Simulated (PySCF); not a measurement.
Isomers of C5H4FN, mass 97.033 u with the commonest isotopes. Method: PBE0-D3(BJ)/def2-SVP geometry optimisation, gas phase (PySCF). One conformer each, none proved a minimum here; rigid rotors.

Task: Order these by rotational constant A, largest first.
A. `N#C[C@H]1CC=C1F`
B. `Fc1cccnc1` (3-fluoropyridine)
C. `[C@@]1(CC=C1)(F)C#N`

Result: B (5869 MHz), C (4464 MHz), A (4305 MHz).

Task: Order these by radius of gyration √(Σ m r²/M), smallest first.
A. `N#C[C@]1(F)C=CC1`
B. 3-fluoropyridine, `FC1=CC=CN=C1`
C. `N#C[C@H]1CC=C1F`

Result: B (1.690 Å), A (1.713 Å), C (1.819 Å).

Task: Order these by out-of-plane moment Σ m c² = (Ia + Ib − Ic)/2, largest first.
A. 3-fluoropyridine, `FC1=CC=CN=C1`
B. `N#C[C@H]1CC=C1F`
C. `C([C@@]1(C=CC1)F)#N`

Result: C (37.23 u·Å²), B (13.51 u·Å²), A (0.00 u·Å²).

| SMILES | point group | Ia (u·Å²) | Ib (u·Å²) | Ic (u·Å²) | κ | μa (D) | μb (D) | μc (D) |
| --- | --- | --- | --- | --- | --- | --- | --- | --- |
| N#C[C@H]1CC=C1F | C1 | 117.40 | 217.15 | 307.54 | -0.49 | 3.01 | 2.40 | 1.19 |
| N#C[C@]1(F)C=CC1 | – | 113.22 | 208.71 | 247.47 | -0.69 | 3.87 | 0.61 | 0.18 |
| Fc1cccnc1 | Cs | 86.11 | 191.16 | 277.27 | -0.59 | 0.24 | 1.96 | 0.00 |

Cost: 3 timed runs behind this (PBE0-D3(BJ)/def2-SVP geometry optimisation; inputs of 11 atoms) needed 24 to 46 s of wall time each, on one thread of Intel Xeon Platinum 8581C (where recorded). Some hosts were shared with other jobs, which can slow a run.
